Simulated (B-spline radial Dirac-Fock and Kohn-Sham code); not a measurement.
Atomic curium: differential elastic cross section for electrons at 97.1 eV

Level of theory: relativistic (Dirac) partial waves in the static field of the Dirac-Fock atom with Furness-McCarthy exchange, without polarisation or absorption potentials; a radial atomic solver. Below a few hundred eV the neglected polarisation potential matters, most of all at small angles.

```
θ (°)  dσ/dΩ (a₀²/sr)  Sherman function
    0             182             0.000
  0.5             181             0.000
    1             180             0.001
    2             176             0.001
    4             161             0.003
    8             114             0.006
   12            66.7             0.011
   16            33.2             0.016
   24            4.99             0.004
   32           0.330            -0.562
   45            1.92             0.017
   60           0.716             0.275
   75           0.305            -0.088
   90           0.987            -0.228
  105           0.527            -0.307
  120            1.44             0.036
  135            1.20             0.111
  150           0.148            -0.160
  165            4.66            -0.030
  180            8.92             0.000
```

Problem. What integrated cross sections go with this distribution?

Solution. The total elastic cross section is 37.9 a₀², the first transport cross section 15.1 a₀² and the second, weighted with (3/2) sin²θ, 12.5 a₀². The mean deflection is ⟨1 − cos θ⟩ = 0.398, and 20 % of the collisions scatter beyond 90°.

On this grid of angles the cross section has minima near 32°, 75°, 105°, 150°, from interference among the few low partial waves with large phase shifts.

Values without a named source are computed, but for edge energies of neutral atoms, which are taken from tables.
